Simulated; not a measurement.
System: BH₂S, charge 0, doublet. BH2S (SMILES B[S], doublet).
B3LYP-D3(BJ)/def2-TZVP minimum from the program:
```xyz
4

B     -0.7545    -0.8580     0.1056
H     -0.3829    -1.9333     0.4709
H     -1.9065    -0.6700    -0.1504
S      0.3789     0.4308    -0.0530
```
Charge 0, spin multiplicity 2.

Property: enthalpy of formation at 298 K (by atomisation, with harmonic B3LYP-D3(BJ) thermal terms and the atoms' measured values of the G2/97 table; no spin-orbit terms), in kcal/mol. Open shells are spin-unrestricted; no spin-orbit coupling. Cores are frozen in correlated methods. Rows without X2C or -DK are non-relativistic. CBS(X,Y): correlation extrapolated as X^-3, Hartree-Fock from the larger set (Q,5: extrapolated as (X+1)exp(-9√X)). A bracket is a step between two methods taken in the basis named. Functionals run without relativity, which enters their misses. 'core' is core correlation in cc-pwCVTZ (1s frozen past Ne), 'X2C' scalar relativity in cc-pVTZ-DK, both at CCSD(T). For partners of very few electrons the exact lower level stands in for a higher one.

```tsv
level	program	enthalpy of formation at 298 K (kcal/mol)	difference against the last row
HF/cc-pV(Q+d)Z	unnamed code	91.6	61.9
wB97X-V/def2-TZVPD	unnamed code	26.5	-3.2
MP2/CBS(cc-pV(Q+d)Z,cc-pV(5+d)Z)	unnamed code	29.1	-0.6
CCSD(T)/CBS(cc-pV(T+d)Z,cc-pV(Q+d)Z)	unnamed code	31.1	1.4
CCSDT(Q)/cc-pV(T+d)Z	unnamed code	37.6	7.9
CCSDTQ/cc-pV(D+d)Z	unnamed code	50.1	20.4
CCSD(T)/CBS(cc-pV(Q+d)Z,cc-pV(5+d)Z) + [CCSDTQ - CCSD(T)]/cc-pV(D+d)Z + core + X2C	unnamed code	29.6	-0.1
CCSD(T)/CBS(cc-pV(Q+d)Z,cc-pV(5+d)Z) + [CCSDT(Q) - CCSD(T)]/cc-pV(T+d)Z + [CCSDTQ - CCSDT(Q)]/cc-pV(D+d)Z + core + X2C	unnamed code	29.7	0.0
```
